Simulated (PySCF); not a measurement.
These are PySCF 2.14.0 with B3LYP-D3(BJ)/def2-TZVP // PBE-D3(BJ)/def2-SVP values and carry that method's errors. All species are isolated molecules in the gas phase. B3LYP has the VWN-RPA correlation part, as in Gaussian. 

Reference species: [Y(CH3)3] (neutral, multiplicity 1).

```yaml
LUMO: -2.08 eV
charge on the central atom (Mulliken): 1.39 e
HOMO: -6.13 eV
mean_distance_from_the_central_atom_to_its_bonded_neighbours: 2.334 Å
```

Changed species: [Y(Br)3] (3 of 3 CH3 replaced by Br; the reference has 0 of 3 CH3 replaced by Br).

Problem. Predict the effect on the LUMO, charge on the central atom (Mulliken), HOMO and mean distance from the central atom to its bonded neighbours.

Solution. the LUMO falls by 1.25 eV, to -3.33 eV; the charge on the central atom (Mulliken) falls by 0.15 e, to 1.24 e; the HOMO falls by 2.10 eV, to -8.23 eV; the mean distance from the central atom to its bonded neighbours rises by 0.261 Å, to 2.595 Å.
